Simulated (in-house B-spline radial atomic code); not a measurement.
Orbital energies and mean radii along the 24-electron series, configuration [Ar] 3d6. The effective charge is n√(-2ε), a non-relativistic measure. Computed with a radial B-spline atomic code at the basis-set limit: non-relativistic Hartree-Fock, average of the configuration, point nuclei.

For ions that NIST doesn't list, the configuration is carried over from the isoelectronic series.

This level leaves out relativity, spin-orbit splitting included, which matters for heavy ions.

```tsv
ion	Z	energy of 1s (Eh)	mean radius of 1s (bohr)	energy of 2s (Eh)	mean radius of 2s (bohr)	energy of 2p (Eh)	mean radius of 2p (bohr)	effective charge of 1s
No78+	102	-4826.5	0.014812	-1039.58	0.061376	-1016.48	0.051712	98.25
Lr79+	103	-4925.07	0.014667	-1062.48	0.060756	-1039.13	0.051183	99.248
Rf80+	104	-5024.64	0.014525	-1085.62	0.060148	-1062.03	0.050665	100.25
Db81+	105	-5125.21	0.014386	-1109.02	0.059552	-1085.17	0.050157	101.24
Sg82+	106	-5226.78	0.014249	-1132.67	0.058967	-1108.57	0.04966	102.24
Bh83+	107	-5329.36	0.014115	-1156.56	0.058394	-1132.22	0.049172	103.24
Hs84+	108	-5432.93	0.013984	-1180.71	0.057832	-1156.12	0.048694	104.24
Mt85+	109	-5537.5	0.013854	-1205.11	0.057281	-1180.27	0.048225	105.24
Ds86+	110	-5643.07	0.013728	-1229.75	0.05674	-1204.67	0.047764	106.24
Rg87+	111	-5749.64	0.013603	-1254.65	0.056209	-1229.32	0.047313	107.23
Cn88+	112	-5857.21	0.013481	-1279.8	0.055688	-1254.22	0.04687	108.23
Fl90+	114	-6075.36	0.013243	-1330.84	0.054675	-1304.76	0.046008	110.23
Mc91+	115	-6185.93	0.013127	-1356.74	0.054182	-1330.41	0.045589	111.23
Lv92+	116	-6297.5	0.013013	-1382.88	0.053697	-1356.31	0.045178	112.23
Ts93+	117	-6410.07	0.012901	-1409.28	0.053222	-1382.46	0.044773	113.23
Og94+	118	-6523.65	0.012791	-1435.93	0.052754	-1408.86	0.044376	114.22
```

**Question.** How does the screening of 1s change?

**Answer.** Z less the effective charge goes from 3.75 at Z = 102 to 3.78 at Z = 118.

Time and hardware: 16 timed runs behind this needed 0.03 to 0.11 s of wall time each (median 0.05 s), on one thread (processor not recorded).
